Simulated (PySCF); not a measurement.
Species: cis-Ru(CN)2(CO)4, C6N2O4Ru (singlet state).
SMILES: `N#[C][Ru]([C]#N)(<-[C-]#[O+])(<-[C-]#[O+])(<-[C-]#[O+])<-[C-]#[O+]`

The closed-shell ground state was solved at several levels (PySCF, density fitting, gas phase). Isolated species at its PBE0-D3(BJ)/def2-SVP geometry, gas phase. Atoms past krypton carry effective core potentials; spin–orbit coupling is left out.

```json
{"level": "CAM-B3LYP/def2-SVPD", "basis functions": "286", "total energy (Eh)": "-733.2417", "HOMO (eV)": "-10.11", "LUMO (eV)": "-1.51", "gap (eV)": "8.60", "dipole (D)": "8.27"}
{"level": "PBE0/pcSseg-1 (def2-TZVP on Ru)", "basis functions": "244", "total energy (Eh)": "-733.2583", "HOMO (eV)": "-8.77", "LUMO (eV)": "-2.61", "gap (eV)": "6.16", "dipole (D)": "7.97"}
```

Task: Estimate the row for wB97X-D/pcSseg-1 (def2-TZVP on Ru), a basis of 244 functions; the other rows only guide the guess.

Result: Total energy -733.7633 Eh, HOMO -10.60 eV, LUMO -0.82 eV, gap 9.78 eV, dipole 8.22 D.

Task: Over all these levels, which gives the widest orbital gap and which the narrowest?

Result: wB97X-D/pcSseg-1 (def2-TZVP on Ru) (range-separated hybrid) has the widest, 9.78 eV, and PBE0/pcSseg-1 (def2-TZVP on Ru) (global hybrid, 25 % exact exchange) the narrowest, 6.16 eV. The two share the basis. From the narrowest to the widest the HOMO moves by -1.83 eV and the LUMO by +1.79 eV.

Task: How far do the dipole and the HOMO energy spread over the levels?

Result: The dipole runs from 7.97 to 8.27 D (mean 8.15 D) and the HOMO from -10.60 to -8.77 eV.

wB97X-D is run here without its empirical dispersion term; that term would change no orbital, density or response property at a fixed geometry.

Wall times with 13 atoms in the input: wB97X-D/pcSseg-1 Ru:def2-TZVP NMR shielding, 2.4 min; PBE0/pcSseg-1 Ru:def2-TZVP NMR shielding, 2.5 min; TDDFT CAM-B3LYP/def2-SVPD, 5.7 min. They ran on one thread of Arm Neoverse N1. Each time covers all that its run computed. The hosts were shared with other jobs, which can slow a run.
